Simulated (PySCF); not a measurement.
Someone meant to run HF/def2-SV(P) (PySCF) on H$_{2}$B, charge +1, singlet, geometry from GFN2-xTB (a state made from the parent by changing its charge).

PySCF was given this input:
```python
from pyscf import gto, scf

mol = gto.Mole()
mol.atom = '''
    B     0.00000000    0.00000000    0.00000000
    H    -0.00000000   -0.00000000   -1.17535462
    H     0.00000000    0.00000000    1.17535462
'''
mol.basis = 'def2-sv(p)'
mol.verbose = 3
mol.build()

mf = scf.RHF(mol)
mf.kernel()
```

Output, abridged:

```
Traceback (most recent call last):
  File "input.py", line 11, in <module>
  File "site-packages/pyscf/gto/mole.py", line 2604, in build
  File "site-packages/pyscf/gto/mole.py", line 2392, in nelec
RuntimeError: Electron number 7 and spin 0 are not consistent
Note mol.spin = 2S = Nalpha - Nbeta, not 2S+1
```

Problem. Find the mistake and give the fix.

Solution. The charge was left out. The run stops with an error: `RuntimeError: Electron number 7 and spin 0 are not consistent`. Mend: charge=1.
```diff
 mol.basis = 'def2-sv(p)'
+mol.charge = 1
 mol.build()
```
The mended run converges to -25.44257 Eh.
